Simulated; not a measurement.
**Nudged elastic band run: CH$_{3}$BO$_{3}$S**

Input:

```yaml
crystal:
  periodic: [false, false, false]
  atoms:
    - { symbol: O, position_ang: [0.752947, -2.046752, -0.565899] }
    - { symbol: C, position_ang: [0.754592, -0.876547, -0.115363] }
    - { symbol: O, position_ang: [1.94471, -0.34699, 0.449964] }
    - { symbol: B, position_ang: [-0.449842, 0.176576, -0.073511] }
    - { symbol: O, position_ang: [-1.608046, -0.263363, -0.643892] }
    - { symbol: S, position_ang: [-0.16139, 1.752174, 0.688289] }
    - { symbol: H, position_ang: [2.594113, -1.131156, 0.344807] }
    - { symbol: H, position_ang: [-2.324905, 0.450108, -0.580635] }
    - { symbol: H, position_ang: [-1.41368, 2.23975, 0.479138] }
basis:
  gaussian: { orbitals: STO-3G }
hamiltonian:
  xc: pbe0
  dispersion: d4
neb:
  order_check: false
  images: 5
  f_tol: 0.05
  max_iterations: 60
  initial_path: idpp
  final_atoms:
    - { symbol: O, position_ang: [0.78390327, -1.91301415, -0.51517837] }
    - { symbol: C, position_ang: [0.58681728, -0.74218583, -0.11601346] }
    - { symbol: O, position_ang: [1.65481335, -0.02909056, 0.50086933] }
    - { symbol: B, position_ang: [-0.74538362, 0.14677212, -0.18281789] }
    - { symbol: O, position_ang: [-1.81203141, -0.45265133, -0.78305931] }
    - { symbol: S, position_ang: [-0.74515895, 1.78215524, 0.50073467] }
    - { symbol: H, position_ang: [2.41796403, -0.70764184, 0.47427065] }
    - { symbol: H, position_ang: [-2.60578423, 0.17599501, -0.7807697] }
    - { symbol: H, position_ang: [0.55335928, 1.69346132, 0.88486207] }
```

Command:

```bash
$ dft run input.yaml --threads 1 --pin off --max-ram 2048MiB --backend cpu --events-out ev --progress --plain --runs-dir out
```

Output, in part (warnings, iteration lines, the closing report on the highest movable image, with atoms numbered from 0):

```
NEB end point (image 0): max|allowed force component| = 7.218e-3 eV/Å (the criterion of neb.relax_end_points is 1.000e-2)
NEB end point (image 6): max|allowed force component| = 1.177e-2 eV/Å (the criterion of neb.relax_end_points is 1.000e-2)
NEB iter   1: max|band force component| = 1.569e0 eV/Å  barrier→ = 0.6709 eV  barrier← = 0.7795 eV  Δτ_max = 0.1575 Å  (176 SCF iters)
NEB iter   2: max|band force component| = 1.249e0 eV/Å  barrier→ = 0.6257 eV  barrier← = 0.7343 eV  Δτ_max = 0.0603 Å  (163 SCF iters)
NEB iter   3: max|band force component| = 3.461e-1 eV/Å  barrier→ = 0.5687 eV  barrier← = 0.6773 eV  CI = image 3  Δτ_max = 0.1754 Å  (141 SCF iters)
NEB iter   4: max|band force component| = 2.398e-1 eV/Å  barrier→ = 0.5905 eV  barrier← = 0.6990 eV  CI = image 3  Δτ_max = 0.0220 Å  (150 SCF iters)
NEB iter   5: max|band force component| = 1.365e-1 eV/Å  barrier→ = 0.5901 eV  barrier← = 0.6987 eV  CI = image 3  Δτ_max = 0.0104 Å  (142 SCF iters)
NEB iter   6: max|band force component| = 2.865e-2 eV/Å  barrier→ = 0.5897 eV  barrier← = 0.6983 eV  CI = image 3  Δτ_max = 0.0000 Å  (270 SCF iters)
Total energy: -18502.23545735 eV, -679.9446117920 hartree
Atom 0 at     0.799173    -1.886592    -0.841390 Å, force    -0.015398    -0.009762    -0.002267 eV/Å
Atom 1 at     0.735573    -0.747603    -0.316860 Å, force     0.025459     0.020461     0.010563 eV/Å
Atom 2 at     1.917397     0.022606    -0.173687 Å, force    -0.007793     0.001369     0.000304 eV/Å
Atom 3 at    -0.556429     0.019430     0.248813 Å, force    -0.004243    -0.003769    -0.002846 eV/Å
Atom 4 at    -1.712192    -0.654292     0.038244 Å, force    -0.004342     0.003343     0.001473 eV/Å
Atom 5 at    -0.496211     1.607901     1.148223 Å, force     0.004311    -0.007970    -0.004330 eV/Å
Atom 6 at     2.623875    -0.600947    -0.575237 Å, force     0.000074    -0.001908    -0.000879 eV/Å
Atom 7 at    -2.485474    -0.128756     0.433397 Å, force     0.003623    -0.004919    -0.002583 eV/Å
Atom 8 at    -0.737212     2.322054     0.021394 Å, force    -0.001691     0.003156     0.000565 eV/Å
Dipole moment:    -0.311533     0.250299    -0.021594 e Å
```

The forces met the threshold. A vibrational analysis at the climbing image gives one clearly imaginary mode, 474i cm⁻¹: a first-order saddle point. Limits of this set-up: minimal basis.

Final band (atoms are numbered from 1 in the order of the input):

```json
{"image": "0", "path coordinate (Å)": "0.00", "energy (kcal/mol)": "0.0", "dihedral O5–B4–S6–H9 (°)": "0"}
{"image": "1", "path coordinate (Å)": "0.50", "energy (kcal/mol)": "3.0", "dihedral O5–B4–S6–H9 (°)": "-24"}
{"image": "2", "path coordinate (Å)": "1.00", "energy (kcal/mol)": "9.8", "dihedral O5–B4–S6–H9 (°)": "-55"}
{"image": "3", "path coordinate (Å)": "1.50", "energy (kcal/mol)": "13.6", "dihedral O5–B4–S6–H9 (°)": "-87"}
{"image": "4", "path coordinate (Å)": "2.15", "energy (kcal/mol)": "8.0", "dihedral O5–B4–S6–H9 (°)": "-128"}
{"image": "5", "path coordinate (Å)": "2.79", "energy (kcal/mol)": "-0.1", "dihedral O5–B4–S6–H9 (°)": "-163"}
{"image": "6", "path coordinate (Å)": "3.44", "energy (kcal/mol)": "-2.5", "dihedral O5–B4–S6–H9 (°)": "-180"}
```

Run time: 110 s on 1 CPU thread of a shared host.
